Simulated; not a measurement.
Q: Charge is removed step by step from the 5p down level of the tungsten ion W+, starting from [Kr] 4d10 4f14 5s2 5p(up 3, down 3) 5d4 6s1. Calculated with a radial shooting solver on a logarithmic mesh with Libxc functionals: scalar-relativistic Kohn-Sham, r2SCAN, spin-polarised, spherical densities, finite nucleus; open shells are filled with parallel spins first (spin-orbit coupling, left out, can overturn this in heavy ions); meta-GGA in the generalised Kohn-Sham scheme; Fermi nuclear charge, rms radius 5.3658 fm. At the starting occupation the eigenvalue is -50.123 eV. Estimate the energy to remove one whole electron from this level, the eigenvalue at the end, and how far E(n) bends from a straight line.

A: Delta-SCF 56.041 eV; final eigenvalue -62.273 eV; the deviation from the straight line is -1.520 eV at 0.5 electron removed, the largest on the grid computed. Slater's transition state (half an electron removed) gives 56.036 eV. Integrating minus the eigenvalue over the occupation (Janak's theorem) gives 56.090 eV. In this scalar-relativistic scheme the density is built from large components alone, so the theorem holds only approximately. The mean slope of the eigenvalue, de/dn, is 12.2 eV per electron.

Cost: 9 timed runs behind this needed 0.19 to 0.2 s of wall time each (median 0.2 s), on one thread (processor not recorded).
